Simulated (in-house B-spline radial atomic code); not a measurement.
A radial electron density 4πr²n(r) was computed for an atom or ion in its tabulated ground configuration with a B-spline radial code for spherical atoms; method: Dirac-Hartree-Fock, average of configuration. Columns: r (bohr), 4πr²n(r) (electrons per bohr), bar.

```
0.000196    4.739 #
0.000235    6.196 #
0.000282    8.042 ##
0.000338    10.34 ##
0.000405    13.21 ###
0.000486     16.8 ####
0.000583    21.23 #####
0.000698    26.61 ######
0.000837    33.19 #######
   0.001    40.93 #########
  0.0012    50.35 ###########
 0.00144    61.36 #############
 0.00173     74.1 ################
 0.00208    88.42 ###################
 0.00249    103.6 #######################
 0.00298    119.3 ##########################
 0.00358    135.1 #############################
 0.00429    149.2 ################################
 0.00514    160.4 ###################################
 0.00616    167.4 ####################################
 0.00739    169.1 #####################################
 0.00886    165.4 ####################################
  0.0106      158 ##################################
  0.0127    149.8 #################################
  0.0153    145.3 ################################
  0.0183      149 ################################
   0.022    162.6 ###################################
  0.0263    181.5 ########################################
  0.0316    198.1 ###########################################
  0.0378    202.1 ############################################
  0.0454    190.5 #########################################
  0.0544    172.8 ######################################
  0.0652    165.5 ####################################
  0.0782      177 #######################################
  0.0938    192.9 ##########################################
   0.112    186.3 #########################################
   0.135    146.9 ################################
   0.162    104.7 #######################
   0.194     92.1 ####################
   0.232    101.7 ######################
   0.279     97.9 #####################
   0.334       67 ###############
   0.401    30.02 #######
    0.48     8.59 ##
   0.576    1.418 
    0.69   0.1292 
   0.828 0.005567 
   0.992 0.0001056
```

Question: Which atom or ion is it?
A. Fm54+
B. No55+
C. No54+
D. Lr54+

Answer: C. The area under the curve, ∫4πr²n dr = ∫r·4πr²n d(ln r) on this logarithmic grid, is 48 electrons, which only this option has. The configuration is [Kr] 4d10 4f2.

Cost: a run of the calculation behind this needed 0.91 s of wall time on one thread (processor not recorded).
